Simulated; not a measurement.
Species: CH$_{7}$OSi$_{2}$, net charge 0, doublet state. It need not be the lowest isomer of its formula. 
Geometry from a B3LYP-D3(BJ)/def2-TZVP optimisation:
```xyz
11

C     -2.5327     0.0873     0.0421
Si    -0.9303    -0.6622    -0.4363
O      0.2861     0.2577     0.1635
Si     1.8929     0.5048     0.3415
H     -3.4851    -0.3449    -0.2458
H     -2.6005     0.9935     0.6331
H     -0.8078    -0.7429    -1.9151
H     -0.8155    -2.0445     0.0970
H      2.5396     0.6522    -0.9837
H      2.5118    -0.6375     1.0545
H      2.0888     1.7420     1.1270
```
Charge 0, spin multiplicity 2.

Quantity: atomisation energy (electronic, to ground-state atoms), in kJ/mol. Cores are frozen in the correlated levels unless marked. Open shells are spin-unrestricted. No spin-orbit coupling. No relativistic terms. The coupled-cluster limit lacks core correlation, which all-electron functionals hold. CBS marks a two-point X^-3 extrapolation of the correlation energy; Hartree-Fock from the larger set.

| level | program | atomisation energy (kJ/mol) |
|---|---|---|
| BLYP-D4/def2-TZVPD | unnamed code + dftd4 | 3706.1 |
| wB97X-V/def2-TZVPD | unnamed code | 3758.7 |
| RPA@PBE/cc-pV(T+d)Z | unnamed code | ___ |
| SCS-MP2/cc-pV(D+d)Z | unnamed code | 3446.3 |
| SCS-MP2/cc-pV(T+d)Z | unnamed code | 3687.2 |
| CCSD(T)/CBS(cc-pV(T+d)Z,cc-pV(Q+d)Z) | unnamed code | ___ |

Question: Some entries are withheld; supply them.

Answer: 
- RPA@PBE/cc-pV(T+d)Z, atomisation energy (kJ/mol): 3504.5
- CCSD(T)/CBS(cc-pV(T+d)Z,cc-pV(Q+d)Z), atomisation energy (kJ/mol): 3755.8
